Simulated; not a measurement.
# Energy profile

The step: C₄H₁₂Sn ([CH3][Sn]([CH3])([CH3])[CH3]) + HS → C₄H₁₁Sn ([CH2][Sn]([CH3])([CH3])[CH3]) + H₂S; bonds formed: H1–S7; bonds broken: H1–C2 (atoms numbered as in the saddle structure below).

| atom | x (Å) | y (Å) | z (Å) |
| --- | --- | --- | --- |
| H1 | -1.8652 | 0.3645 | 1.4119 |
| C2 | -0.8320 | -0.8750 | 1.4206 |
| Sn3 | 0.4468 | -0.1656 | -0.1375 |
| C4 | -0.7316 | 0.0183 | -1.9145 |
| C5 | 1.2375 | 1.7243 | 0.4773 |
| C6 | 2.0225 | -1.5977 | -0.4258 |
| S7 | -2.8298 | 1.4365 | 1.3641 |
| H8 | -0.5428 | -0.7936 | 2.4666 |
| H9 | -1.5422 | -1.6797 | 1.2407 |
| H10 | -1.1910 | -0.9383 | -2.1681 |
| H11 | -1.5156 | 0.7594 | -1.7546 |
| H12 | -0.1089 | 0.3386 | -2.7511 |
| H13 | 1.9043 | 2.1241 | -0.2879 |
| H14 | 0.4174 | 2.4259 | 0.6337 |
| H15 | 1.7973 | 1.6183 | 1.4076 |
| H16 | 2.6843 | -1.2623 | -1.2258 |
| H17 | 2.6048 | -1.7085 | 0.4895 |
| H18 | 1.6052 | -2.5677 | -0.6978 |
| H19 | -3.5610 | 0.7783 | 0.4512 |

Electronic energies by CCSD(T) at an estimated basis limit (MP2 extrapolated from triple and quadruple zeta, plus CCSD(T) − MP2 in triple zeta), on PBE0-D4/def2-TZVP structures; C4H13SSn, doublet; no counterpoise correction; spin–orbit coupling, which lowers free halogen atoms and radicals such as OH and SH, is left out. Computed with an electronic-structure code (basis: def2-TZVPP and def2-QZVPP); correlated methods freeze the cores; orbitals are unrestricted. Filled d shells of the heavier atoms are correlated. Core potentials replace the inner electrons of the atoms past krypton. The def2 sets are not built for correlating such inner shells, so the correlated values are less sure here. Extrapolation: Hartree–Fock as exp(−7.88 √X), correlation as X^−2.97.

Task: Give the profile in eV, counted from the separated reactants. (Judge from chemistry; the value comes from the calculation.)

Result: By the calculation:
```json
{"point": "separated: C4H12Sn (linked as [CH3][Sn]([CH3])([CH3])[CH3]; H1, C2, Sn3, C4, C5, C6, H8, H9, H10, H11, H12, H13, H14, H15, H16, H17, H18; singlet) + HS (S7, H19; doublet)", "eV": "0.000"}
{"point": "start structure", "eV": "-0.085"}
{"point": "saddle", "eV": "0.614"}
{"point": "end structure", "eV": "0.466"}
{"point": "separated: H2S (H1, S7, H19; singlet) + C4H11Sn (linked as [CH2][Sn]([CH3])([CH3])[CH3]; C2, Sn3, C4, C5, C6, H8, H9, H10, H11, H12, H13, H14, H15, H16, H17, H18; doublet)", "eV": "0.591"}
```

The T1 diagnostic stays at or below 0.013. ⟨S²⟩ of the unrestricted Hartree–Fock references: 0.76 to 0.78 (a pure state has 0.75).

For scale, one of the runs: CCSD(T)/def2-TZVPP, 398 basis functions, launched by `dft run in.yaml --threads 4 --pin off --events-out ev --progress --plain --max-ram 66560MiB --backend cuda --devices 0, --max-vram 37GiB`. Hardware: 4 CPU threads of an AMD EPYC 7R13 and a share of one NVIDIA H100, shared host. Wall time 2.3 min; peak host memory 1.8 GiB.
